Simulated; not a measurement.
CH$_{4}$BFO, SMILES `BOCF`. The species carries charge 0 and has multiplicity 1.

```xyz
8

B     0.832   -0.319    1.016
O    -0.135    0.492    0.536
C    -0.709    0.270   -0.709
F    -0.170    1.145   -1.604
H     1.171   -1.280    0.381
H     1.296   -0.034    2.078
H    -0.506   -0.747   -1.061
H    -1.779    0.474   -0.637
```

Q: What are the harmonic wavenumbers in cm⁻¹ at PBE0-D4/def2-TZVP (finite differences of forces, unscaled)? (An estimate is asked.)

A: the program gave: 80, 369, 405, 561, 978, 1046, 1054, 1106, 1181, 1230, 1289, 1381, 1464, 1526, 2563, 2678, 3050, 3125.

Q: Is this a minimum?

A: Yes, all 18 modes are real.

Q: Give the ideal-gas thermochemistry at 298.15 K and 1 bar (rigid rotor, harmonic oscillator; point group C1, symmetry number 1).

A: Zero-point energy 150.1 kJ/mol; H(298) − E = 164.7 kJ/mol; entropy 288.7 J/(mol·K), of which translation 160.3, rotation 99.5, vibration 28.9; G(298) − E = 78.6 kJ/mol. Modes under 100 cm⁻¹ are hindered rotations or soft bends, so the harmonic entropy is rough.

Q: Rotational constants (cm⁻¹)?

A: 0.8373, 0.1682, 0.1618.

Wall-clock times of runs on this molecule (8 atoms): PBE0-D4/def2-TZVP relaxation, 27 s; PBE0-D4/def2-TZVP vibrational analysis, 76 s. They ran on 2 threads of Arm Neoverse V1. The hosts were shared with other jobs. The program was a development build.
